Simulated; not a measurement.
Rn3+, 83 electrons, occupied as [Hg] 6p3. Method: scalar-relativistic Kohn-Sham, PBE, spin-unpolarised, spherical densities, finite nucleus; Fermi nuclear charge, rms radius 5.6915 fm; computed with a radial shooting solver on a logarithmic mesh with Libxc functionals.

Local quantities along the radius. ELF = 1/(1 + alpha^2) is the electron localisation function; alpha = (tau - tau_W)/tau_unif compares the Pauli kinetic energy density with that of the uniform gas; r v_xc is r times the local exchange-correlation potential (hartree bohr); s = |grad rho|/(2 (3 pi^2)^(1/3) rho^(4/3)) is the reduced gradient; 4 pi r^2 rho is in e/bohr. tau is taken from the large components.

r (bohr),ELF,alpha,r v_xc,s,4 pi r^2 rho
0.0006786,1.000,0.01972,-0.1353,1.131,9.004
0.0007837,1.000,0.02040,-0.1417,1.044,11.08
0.0009123,1.000,0.02129,-0.1498,0.9627,13.74
0.001054,1.000,0.02233,-0.1589,0.8961,16.79
0.001227,0.999,0.02367,-0.1702,0.8354,20.66
0.001428,0.999,0.02533,-0.1834,0.7837,25.28
0.001649,0.999,0.02729,-0.1978,0.7423,30.45
0.00192,0.999,0.02987,-0.2149,0.7062,36.81
0.002217,0.999,0.03297,-0.2331,0.6784,43.73
0.002581,0.999,0.03714,-0.2542,0.6557,52.00
0.002981,0.998,0.04226,-0.2760,0.6400,60.68
0.00347,0.998,0.04938,-0.3007,0.6295,70.59
0.00404,0.997,0.05901,-0.3268,0.6251,80.99
0.004666,0.995,0.07151,-0.3526,0.6264,90.90
0.005432,0.992,0.09002,-0.3803,0.6337,100.9
0.006273,0.987,0.1152,-0.4064,0.6461,109.2
0.007303,0.977,0.1544,-0.4328,0.6647,116.2
0.008502,0.956,0.2142,-0.4572,0.6877,120.5
0.009818,0.917,0.3010,-0.4776,0.7111,121.8
0.01143,0.837,0.4417,-0.4957,0.7317,120.2
0.0132,0.710,0.6395,-0.5095,0.7375,116.4
0.01537,0.541,0.9207,-0.5211,0.7131,111.6
0.01789,0.401,1.222,-0.5315,0.6408,108.0
0.02066,0.338,1.399,-0.5462,0.5292,108.2
0.02405,0.355,1.349,-0.5812,0.4001,113.8
0.02778,0.443,1.120,-0.6406,0.3123,124.8
0.03234,0.579,0.8522,-0.7193,0.2803,140.4
0.03735,0.688,0.6741,-0.7915,0.2995,154.9
0.04348,0.741,0.5917,-0.8524,0.3519,164.5
0.05062,0.721,0.6228,-0.8901,0.4170,163.8
0.05845,0.623,0.7780,-0.9025,0.4669,154.0
0.06805,0.461,1.081,-0.8983,0.4663,139.6
0.07859,0.358,1.340,-0.9003,0.3825,130.8
0.09149,0.383,1.270,-0.9582,0.2568,133.1
0.1065,0.528,0.9445,-1.078,0.2054,145.5
0.123,0.665,0.7091,-1.183,0.2471,156.0
0.1432,0.709,0.6405,-1.238,0.3447,152.6
0.1654,0.623,0.7785,-1.223,0.4441,132.9
0.1925,0.407,1.207,-1.155,0.4706,106.4
0.2223,0.293,1.552,-1.116,0.3305,92.21
0.2589,0.404,1.215,-1.245,0.1672,95.51
0.3013,0.620,0.7835,-1.407,0.1774,106.4
0.348,0.714,0.6322,-1.496,0.2808,106.9
0.4051,0.683,0.6818,-1.478,0.4195,90.35
0.4679,0.535,0.9323,-1.373,0.5373,66.26
0.5447,0.349,1.367,-1.239,0.5514,45.35
0.6341,0.336,1.406,-1.196,0.4147,34.99
0.7323,0.503,0.9930,-1.267,0.3399,31.43
0.8526,0.652,0.7311,-1.316,0.3991,28.03
0.9846,0.650,0.7341,-1.289,0.5155,22.71
1.146,0.540,0.9229,-1.201,0.6409,16.20
1.334,0.412,1.195,-1.098,0.7182,10.85
1.541,0.371,1.302,-1.028,0.7344,7.515
1.794,0.437,1.135,-0.9882,0.7671,5.271
2.072,0.542,0.9201,-0.9450,0.9005,3.690
2.412,0.588,0.8373,-0.8488,1.201,2.287
2.786,0.521,0.9593,-0.7084,1.696,1.245
3.243,0.336,1.406,-0.5823,2.589,0.5362
3.775,0.133,2.550,-0.5097,4.254,0.1820
4.36,0.033,5.424,-0.4110,7.432,0.05029
5.076,0.004,15.01,-0.2679,14.88,0.009315
5.862,0.000,49.86,-0.1500,32.12,0.001318
6.824,0.000,235.6,-0.06909,83.08,0.0001086

On this mesh the ELF has minima near r = 0.021, 0.079, 0.22, 0.63, 1.5 bohr, which separate the shells, and maxima near 0.043 (0.74), 0.14 (0.71), 0.35 (0.71), 0.85 (0.65), 2.4 (0.59).

Cost: the run behind this took 0.17 s of wall time on one thread (processor not recorded).
